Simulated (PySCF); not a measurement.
Here is a job for PySCF.
```python
from pyscf import gto, scf, mp

mol = gto.M(
    atom='''
Si   -0.00000000   -0.00000000   -0.10010527
H     0.00000000    0.00000000    1.40147376
''',
    basis='3-21g',
    charge=1,
    verbose=5,
)

mf = scf.RHF(mol)
mf.kernel()

pt = mp.MP2(mf)
pt.kernel()
print('E(MP2) = %.10f' % pt.e_tot)
```

Q: Estimate the nuclear repulsion energy that PySCF with MP2/3-21G returns for this input.

A: 4.9338 Eh

Q: What number of basis functions does MP2/3-21G give?

A: 15

Q: Predict the MP2 correlation energy from MP2/3-21G.

A: -0.0389 Eh
